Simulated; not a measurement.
Reaction (ligand exchange at the Si–C bond): `[SiH3]C(Cl)Cl` + `C[O][Zn][OH]` → `C[O][Zn][O][SiH3]` + `ClCCl`

Program: an electronic-structure code. Geometries: PBE0-D4/def2-TZVP. ΔE: electronic, gas phase. CCSD(T)/CBS adds triple-zeta CCSD(T) − MP2 to the extrapolated MP2 energy (def2 sets, frozen cores). This one scheme is used for every species. DFT in def2-TZVPP. Scalar relativity is left out up to krypton. One conformer a species, not always the lowest.

| level | ΔE (kJ/mol) |
| --- | --- |
| PBE-D4 | -99.0 |
| r2SCANh-D4 | -117.0 |
| BLYP | -115.1 |
| CCSD/def2-SVP | -131.2 |

(1) What does CCSD(T)/CBS give? (Estimate.)

Largest T1 diagnostic among the species: 0.017.

Answers

(1) The calculation gave: -116.2 kJ/mol. The listed levels differ from it by 17.2, -0.8, 1.1, -15.0 kJ/mol.

In def2-TZVPP, CCSD(T) changes the Hartree–Fock value by +32.4 kJ/mol (the triples alone add +5.1 kJ/mol) and MP2 by +33.4 kJ/mol. Leaving LDA and LC-ωPBE aside and taking each functional with its dispersion term where it has one, the values, not all of them listed here, spread over 31.2 kJ/mol, from BHLYP-D4 to revPBE-D4. LDA lies +4.8 kJ/mol from PBE without D4.

Wall-clock times of runs on species here: PBE0-D4/def2-TZVP vibrational analysis (4 runs), 12 to 85 s each. They ran on 2 to 4 threads of various AMD EPYC, Arm Neoverse and Intel Xeon processors, plus one NVIDIA H100 GPU for one of the runs. Shared hosts and GPUs; development build.
